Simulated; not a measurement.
Harmonic frequencies (cm⁻¹) at PBE0-D4/def2-TZVP from the program: 60, 106, 176, 266, 307, 397, 433, 459, 521, 578, 699, 705, 820, 834, 932, 1020, 1047, 1108, 1220, 1277, 1487, 1920, 2608, 2691, 3115, 3198, 3736.

Each molecule was computed in one conformer, which needn't be the lowest.

(1) Which molecule is it?
A. `SC1N[SiH2]1`
B. `OC[BH][AlH][SH]`
C. `BC(=C)S`
D. `CSC(=O)O`

Answers

(1) B.

Wall times of runs on species here: PBE0-D4/def2-TZVP vibrational analysis (4 runs), 99 s to 3.2 min each. They ran on 2 to 4 threads of various AMD EPYC and Arm Neoverse processors. Shared hosts; development build.
